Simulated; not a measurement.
Program: an electronic-structure code.

input.yaml

```yaml
crystal:
  lattice:
    - [5.048742, 0.0, 0.0]
    - [0.0, 5.048742, 0.0]
    - [0.0, 0.0, 17.1647]
  atoms:
    - { symbol: H, position: [0.4277868, 0.0, 0.0582591] }
    - { symbol: H, position: [0.0722132, 0.0, 0.0582591] }
    - { symbol: H, position: [0.9277868, 0.0, 0.0582591] }
    - { symbol: H, position: [0.5722132, 0.0, 0.0582591] }
    - { symbol: H, position: [0.4277868, 0.5, 0.0582591] }
    - { symbol: H, position: [0.0722132, 0.5, 0.0582591] }
    - { symbol: H, position: [0.9277868, 0.5, 0.0582591] }
    - { symbol: H, position: [0.5722132, 0.5, 0.0582591] }
    - { symbol: C, position: [0.25, 0.0, 0.0952362] }
    - { symbol: C, position: [0.75, 0.0, 0.0952362] }
    - { symbol: C, position: [0.25, 0.5, 0.0952362] }
    - { symbol: C, position: [0.75, 0.5, 0.0952362] }
    - { symbol: C, position: [0.25, 0.25, 0.1472324] }
    - { symbol: C, position: [0.75, 0.25, 0.1472324] }
    - { symbol: C, position: [0.25, 0.75, 0.1472324] }
    - { symbol: C, position: [0.75, 0.75, 0.1472324] }
    - { symbol: C, position: [0.0, 0.25, 0.1992286] }
    - { symbol: C, position: [0.5, 0.25, 0.1992286] }
    - { symbol: C, position: [0.0, 0.75, 0.1992286] }
    - { symbol: C, position: [0.5, 0.75, 0.1992286] }
    - { symbol: C, position: [0.0, 0.0, 0.2512249] }
    - { symbol: C, position: [0.5, 0.0, 0.2512249] }
    - { symbol: C, position: [0.0, 0.5, 0.2512249] }
    - { symbol: C, position: [0.5, 0.5, 0.2512249] }
    - { symbol: C, position: [0.25, 0.0969069, 0.3008908] }
    - { symbol: C, position: [0.75, 0.0969069, 0.3008908] }
    - { symbol: C, position: [0.25, 0.4030931, 0.2799175] }
    - { symbol: C, position: [0.75, 0.4030931, 0.2799175] }
    - { symbol: H, position: [0.0005374, 0.2319191, 0.5028195] }
    - { symbol: H, position: [-0.1438401, 0.1769328, 0.5028195] }
basis:
  ecutwfc: 420.0
kpoints:
  mp_grid: { grid: [2, 2, 1] }
hamiltonian:
  xc: pbesol
  pseudopotentials: { kind: paw, paw: { folder: soft_1 } }
scf:
  occupations: { method: fermi_dirac, width: 0.05 }
  lower_state_search: "off"
  max_iter: 54
md:
  timestep: 0.75
  n_steps: 25
  ensemble: berendsen
  initial_velocities: zero
  seed: 963732
  initial_site_velocities:
    - { site: 28, velocity: [0.149647, 0.0, -0.411151] }
    - { site: 29, velocity: [0.149647, 0.0, -0.411151] }
  constraints: [{ sites: [0, 1, 2, 3, 4, 5, 6, 7, 8, 9, 10, 11, 12, 13, 14, 15] }]
```

Launched with:

```bash
$ dft run input.yaml --threads 1 --pin off --max-ram 3072MiB --backend cpu --events-out ev --progress --plain --runs-dir out
```

Task: What happens when this is run?

Result: The program refused the input.

```
Error: YAML parse error: error: line 51 column 13: unknown variant `berendsen`, expected one of nve, nve_milne, nvt_langevin, nvt_nose_hoover, npt_langevin
  --> <input>:51:13
   |
49 |   timestep: 0.75
50 |   n_steps: 25
51 |   ensemble: berendsen
   |             ^ unknown variant `berendsen`, expected one of nve, nve_milne, nvt_langevin, nvt_nose_hoover, npt_langevin
52 |   initial_velocities: zero
53 |   seed: 963732
```

Run time: the PBEsol dynamics run behind this (30 atoms in its input) lasted 0.02 s of wall time on one thread of Arm Neoverse V2. The host was shared with other jobs. The program was a development build.
